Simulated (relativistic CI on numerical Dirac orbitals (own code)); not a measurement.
**Th LXXIII: sensitivity of the levels to the model**

Base calculation: Dirac-Coulomb-Breit CI, KLI orbitals optimised for each configuration, QED by a radiative potential, unscaled Slater integrals.

Configuration list (outside the closed core [Ne]): 3s2 3p6, 3s2 3p5 3d, 3s 3p6 3d, 3s2 3p5 4s, 3s2 3p5 4p, 3s2 3p5 4d, 3s2 3p5 4f, 3s 3p6 4s, 3p6 3d2, 3p5 3d3, 3p5 3d2 4s, 3p5 3d2 4p, 3p5 3d2 4d, 3p5 3d2 4f, 3p6 3d 4s, 3p5 3d 4s2, 3p5 3d 4s 4p, 3p5 3d 4s 4d, 3p5 3d 4s 4f. Double excitations out of closed p, d and f shells are left out; levels of such configurations are missing from the list, as are those of other unlisted configurations, and high levels can miss mixing partners.

Variants: (1) Breit term removed. Shifts of the energy above 3s2 3p6 1S_0, in eV, for the lowest level and the first level of each name with at least 55 % of one term (blank where a level changes its place among those of its configuration and J or its character, or is not in the variant):

```tsv
Level	Base	Δ(1)
3s2 3p6 1S_0	0.00	0.00
3s2 3p5 3d 3P°_0	306.88	+1.59
3s2 3p5 3d 3P°_1	322.85	+2.65
3s2 3p5 3d 3F°_4	510.79	+8.04
3s2 3p5 3d 3D°_3	532.53	+6.89
3s2 3p5 3d 1P°_1	570.69	+6.57
3s2 3p5 3d 3F°_2	1224.96	+12.60
3s 3p6 3d 3D_1	1527.96	+3.34
3s 3p6 3d 3D_2	1537.41	+4.07
3s 3p6 3d 3D_3	1722.06	+8.14
3s 3p6 3d 1D_2	1740.52	+7.51
3p6 3d2 3F_2	3077.11	+7.38
3p6 3d2 3P_0	3110.30	+5.36
3p6 3d2 3F_3	3266.09	+11.61
3p6 3d2 1G_4	3284.21	+13.22
3p6 3d2 3P_1	3287.73	+9.53
3p6 3d2 3F_4	3465.69	+16.17
3p6 3d2 1S_0	3511.01	+12.37
3s2 3p5 4s 3P°_2	3749.13	+7.06
3s2 3p5 4s 1P°_1	3754.37	+7.08
3p5 3d3 3I°_7	3776.06	+23.23
```

At this charge energies of transitions that change n are usually good to better than 1 %, and those within a shell (Δn = 0) to a few per cent.

Ionisation energy from the two ground configurations alone: base 9215.59 eV; Breit term removed 9227.9 eV. The NIST ASD value (theoretical) is 9220 eV.

LS names give the leading component of a level, which can be under half, so a name can repeat, a term be missing and a line seem to break the LS rules.

Of two timed runs behind this, the shorter took 1.3 s of wall time and the longer 2.5 s, on one thread of Arm Neoverse N1. The hosts were shared, so the times are rough.
